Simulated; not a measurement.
Reaction (redistribution): `BOC[SiH2]Br` + `BOCO` → `BO[SiH2]Br` + `BOCCO`

Calculated with an electronic-structure code (gas phase, PBE0-D4/def2-TZVP geometries, no zero-point term in ΔE). CCSD(T)/CBS is the MP2 limit (def2-TZVPP, def2-QZVPP) plus CCSD(T) − MP2 in def2-TZVPP, frozen cores. Functionals use def2-TZVPP. For Br outer-core shells are correlated without core-valence functions, which leaves a few kJ/mol of doubt a bond. Scalar relativity is left out up to krypton. One conformer a species, not always the lowest.

```csv
species,ωB97X-V energy (Eh)
`BOC[SiH2]Br`,-3005.24676
`BOCO`,-216.45352
`BO[SiH2]Br`,-2965.98430
`BOCCO`,-255.76169
```

Q: Work out ΔE.

A: ΔE = (-2965.98430) + (-255.76169) − (-3005.24676) − (-216.45352) = -0.04571 Eh = -120.0 kJ/mol. CCSD(T)/CBS gives -127.5 kJ/mol.

Largest T1 diagnostic among the species: 0.013.

The D4 term adds +3.7 kJ/mol with B3LYP and +2.1 kJ/mol with PBE0; it sums over pairs of atoms, weighted by their polarisabilities, and B3LYP, whose exchange is more repulsive, gets the larger term. In def2-TZVPP, CCSD(T) changes the Hartree–Fock value by +17.1 kJ/mol (the triples alone add +3.4 kJ/mol) and MP2 changes it by +11.9 kJ/mol. From PBE to PBE0 (25 % exact exchange), in def2-TZVPP and without D4, ΔE moves by −8.4 kJ/mol.

B3LYP here is the variant with VWN-RPA as its local correlation; programs differ in this.

Wall-clock times of runs on species here (8 to 12 atoms): PBE0-D4/def2-TZVPP single point (4 runs), 1.4 to 3.1 s each; PBE0-D4/def2-TZVP vibrational analysis (2 runs), 89 s to 2 min each. They ran on 2 to 4 threads of various AMD EPYC, Arm Neoverse and Intel Xeon processors. The hosts were shared with other jobs. The program was a development build.
